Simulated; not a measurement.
Two isomers of C2H9ClSi2: A = `CC[SiH]([SiH3])Cl`, B = `[SiH3]CC([SiH3])Cl`.

Computed with an electronic-structure code on PBE0-D4/def2-TZVP structures; ΔE is electronic, products minus reactants. CCSD(T)/CBS adds triple-zeta CCSD(T) − MP2 to the extrapolated MP2 energy (def2 sets, frozen cores). DFT in def2-TZVPP. B3LYP here is the variant with VWN-RPA as its local correlation; programs differ in this. Each species was taken in one conformer, which may not be the lowest.

A:

Z-matrix (Å, degrees):
```
C
C 1 1.525
H 1 1.093 2 111.2
H 1 1.093 2 111.4 3 120.1
H 1 1.092 2 111.2 3 -120.1
Si 2 1.871 1 114.1 3 -179.8
H 2 1.095 1 110.7 3 58.0
H 2 1.097 1 110.7 3 -59.4
Cl 6 2.074 2 109.0 1 -58.7
Si 6 2.340 2 113.0 1 -177.8
H 6 1.489 2 110.0 1 57.4
H 10 1.490 6 110.1 2 -60.6
H 10 1.486 6 110.4 2 179.0
H 10 1.488 6 109.5 2 58.8
```

B:

Z-matrix (Å, degrees):
```
Si
C 1 1.889
H 1 1.486 2 111.5
H 1 1.488 2 110.0 3 120.7
H 1 1.486 2 108.6 3 -119.9
C 2 1.514 1 114.9 3 -74.1
H 2 1.095 1 108.3 3 49.8
H 2 1.096 1 107.0 3 164.0
Cl 6 1.811 2 110.3 1 -174.9
Si 6 1.893 2 116.1 1 65.3
H 6 1.093 2 110.3 1 -59.9
H 10 1.484 6 108.6 2 54.7
H 10 1.489 6 109.5 2 -64.7
H 10 1.482 6 109.4 2 175.6
```

(1) Which isomer does CCSD(T)/CBS put lower? Give the gap. (Estimate.)

(2) Give E(B) − E(A) in kcal/mol with ωB97M-V, PBE-D4, B3LYP, B3LYP-D4, CCSD/def2-TZVPP, HF/def2-TZVPP, PBE0-D4. (Best estimate.)

Largest T1 diagnostic: 0.011.

Answers

(1) Computed: A, by 41.2 kcal/mol.

(2) The program gave: ωB97M-V 40.5, PBE-D4 42.5, B3LYP 42.3, B3LYP-D4 41.3, CCSD/def2-TZVPP 41.3, HF/def2-TZVPP 42.8, PBE0-D4 43.3. None reverses the order clearly.

The D4 term adds −1.0 kcal/mol with B3LYP and −0.5 kcal/mol with PBE0; it sums over pairs of atoms, weighted by their polarisabilities, and B3LYP, whose exchange is more repulsive, gets the larger term. In def2-TZVPP, CCSD(T) changes the Hartree–Fock value by −2.2 kcal/mol (the triples alone add −0.6 kcal/mol) and MP2 changes it by −2.2 kcal/mol.

Wall times of runs on species here (14 atoms): PBE-D4/def2-TZVPP single point (2 runs), 2 to 3.8 s each; PBE0-D4/def2-TZVPP single point (2 runs), 1.8 to 4.2 s each; B3LYP-D4/def2-TZVPP single point (2 runs), 2.2 to 5.5 s each; wB97M-V/def2-TZVPP single point (2 runs), 3.1 to 9 s each; CCSD(T)/def2-TZVPP single point (2 runs), 3.8 to 8.5 s each; PBE0-D4/def2-TZVP relaxation (2 runs), 18 to 20 s each. They ran on one NVIDIA H100 GPU, with 2 threads of AMD EPYC 7R13. The hosts and some GPUs were shared, so the times are rough. The program was a development build.
